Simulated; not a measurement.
Reactions of C$_{5}$H$_{8}$, SMILES `CC1=CC1C`.

Program: an electronic-structure code. Geometries: PBE0-D4/def2-TZVP. ΔE: electronic, gas phase. CCSD(T)/CBS adds triple-zeta CCSD(T) − MP2 to the extrapolated MP2 energy (def2 sets, frozen cores). This one scheme is used for every species. Functionals use def2-TZVPP. Elements past krypton have def2 core potentials. For Br, Mg, Sn, Zr outer-core shells are correlated without core-valence functions, which leaves a few kJ/mol of doubt a bond. Scalar relativity is left out up to krypton. Each species was taken in one conformer, which may not be the lowest.

```json
{"reaction": "`CC1=CC1C` + `C=C1C=C1O` → `C=C1C=C1OC` + `CC1C=C1`", "B2PLYP (kJ/mol)": "64", "PBE-D4 (kJ/mol)": "69"}
{"reaction": "`CC1=CC1C` + `C=C(O)S` → `C=C(O)SC` + `CC1=CC1`", "B2PLYP (kJ/mol)": "10", "PBE-D4 (kJ/mol)": "9"}
{"reaction": "`CC1=CC1C` + `[OH][Mg][SH]` → `C[S][Mg][OH]` + `CC1=CC1`", "B2PLYP (kJ/mol)": "39", "PBE-D4 (kJ/mol)": "38"}
{"reaction": "`CC1=CC1C` + `[OH][Zr]([F])([F])[Br]` → `C[O][Zr]([F])([F])[Br]` + `CC1C=C1`", "B2PLYP (kJ/mol)": "60", "PBE-D4 (kJ/mol)": "65"}
{"reaction": "`CC1=CC1C` + `[SnH4]` → `CC1=C[CH]1[SnH3]` + CH₄", "B2PLYP (kJ/mol)": "-16", "PBE-D4 (kJ/mol)": "-17"}
```

Question: Give the CCSD(T)/CBS values in the same order. (Estimate.)

Answer: the program gave: 65, 10, 41, 64, -22 kJ/mol.

Largest T1 diagnostic: 0.015, for `[OH][Zr]([F])([F])[Br]`.

Wall times of runs on species here (5 to 13 atoms): PBE-D4/def2-TZVPP single point (14 runs), 0.3 to 7 s each on 2 to 4 threads, plus one NVIDIA H100 GPU for one of the runs; CCSD(T)/def2-TZVPP single point (14 runs), 0.55 s to 3.8 min each on 2 to 4 threads, plus one NVIDIA H100 GPU for 2 of the runs. They ran on various AMD EPYC, Arm Neoverse and Intel Xeon processors (where recorded). Some hosts and some GPUs were shared, and the program was a development build.
